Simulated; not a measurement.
Values are calculated unless marked as measured or tabulated.
All-electron atom: the dubnium ion Db3+ in [Rn] 5f14 6d1 6f1 (not the ground configuration).

Level of theory: Dirac Kohn-Sham, AM05, spin-unpolarised, spherical densities, finite nucleus; open shells fill j = l - 1/2 first; Fermi nuclear charge, rms radius 5.96 fm (estimated from 0.836 A^(1/3) + 0.57 fm) (a radial shooting solver on a logarithmic mesh with Libxc functionals).

Energy parts (eV):
| part | energy |
|---|---|
| total | -1080261.34 |
| kinetic | 1444278.44 |
| electron-nucleus | -2898850.95 |
| Hartree | 390586.71 |
| exchange-correlation | -16275.54 |

Orbitals (lengths in bohr, moments of r in powers of bohr; <r^-3> diverges for s and p1/2):
orbital,occ.,eigenvalue (eV),<r^-3>,small-component weight
1s1/2,2,-161001.2,-,1.75e-01
2s1/2,2,-31749.30,-,4.24e-02
2p1/2,2,-30834.03,-,4.28e-02
2p3/2,4,-23271.51,57730,3.38e-02
3s1/2,2,-8364.597,-,1.48e-02
3p1/2,2,-7927.859,-,1.48e-02
3p3/2,4,-6126.709,15200,1.22e-02
3d3/2,4,-5440.032,2742,1.21e-02
3d5/2,6,-5108.228,1928,1.15e-02
4s1/2,2,-2315.317,-,5.65e-03
4p1/2,2,-2107.234,-,5.57e-03
4p3/2,4,-1607.483,4309,4.53e-03
4d3/2,4,-1280.541,751.1,4.31e-03
4d5/2,6,-1194.667,510.7,4.09e-03
4f5/2,6,-763.6721,135.6,3.74e-03
4f7/2,8,-739.1400,124.3,3.65e-03
5s1/2,2,-579.4219,-,2.05e-03
5p1/2,2,-490.2100,-,1.94e-03
5p3/2,4,-354.4807,1161,1.53e-03
5d3/2,4,-224.1790,177.1,1.30e-03
5d5/2,6,-204.4127,117.6,1.21e-03
5f5/2,6,-57.2304,19.45,7.51e-04
5f7/2,8,-53.8673,17.34,7.16e-04
6s1/2,2,-115.5480,-,5.26e-04
6p1/2,2,-86.9901,-,4.40e-04
6p3/2,4,-63.5653,187.8,3.04e-04
6d3/2,1,-32.2064,16.98,1.65e-04
6d5/2,0,-30.3569,10.92,1.49e-04
6f5/2,1,-11.7864,0.4539,3.09e-05
6f7/2,0,-11.7082,0.4342,3.09e-05
7s1/2,0,-31.1531,-,1.04e-04
7p1/2,0,-24.3929,-,7.89e-05
7p3/2,0,-20.7069,31.39,6.02e-05

The highest occupied level is 6f5/2 at -11.786 eV. The configuration is held as typed, so some empty levels lie below it. The electron density at the nucleus is 1.872e+07 e/bohr^3. The density falls to 0.001 e/bohr^3 at r = 4.52 bohr.

The calculation behind this took 0.25 s (wall time) on one thread (processor not recorded).
